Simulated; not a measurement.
Spin states of [BBr3]+, started from a rough parent molecule geometry. Each multiplicity (2, 4) was relaxed separately from this start (or a copy with other small noise):

```xyz
4

B      0.0343    -0.0053     0.0173
Br    -1.5245    -1.1053    -0.1175
Br     0.0053     1.6646    -0.8639
Br     1.4849    -0.5540     0.9640
```

Charge 1. Energies are electronic, without zero-point terms. Only these multiplicities were tried. The multiplicity alone is fixed; the spatial state is the one that the search reached.

Give the order of the spin states from B3LYP (VWN5)/def2-TZVP (unrestricted).

Doublet < quartet. The doublet lies lowest; the quartet follows 87.0 kcal/mol above it.

```json
[
 {"state": "doublet", "ΔE (kcal/mol)": "0.0", "<S²>": "0.75", "point group": "D3h", "bonding": "same bonds, trigonal planar", "Hessian": "minimum"},
 {"state": "quartet", "ΔE (kcal/mol)": "87.0", "<S²>": "3.76", "point group": "Cs", "bonding": "same bonds, pyramidal, angles summing to 305°", "Hessian": "minimum"}
]
```

- doublet: distances B1–Br2 1.890 Å, B1–Br3 1.890 Å, B1–Br4 1.890 Å; angles at B1 120, 120, 120°.
- quartet: distances B1–Br2 2.070 Å, B1–Br3 2.007 Å, B1–Br4 2.007 Å; angles at B1 93, 93, 119°.
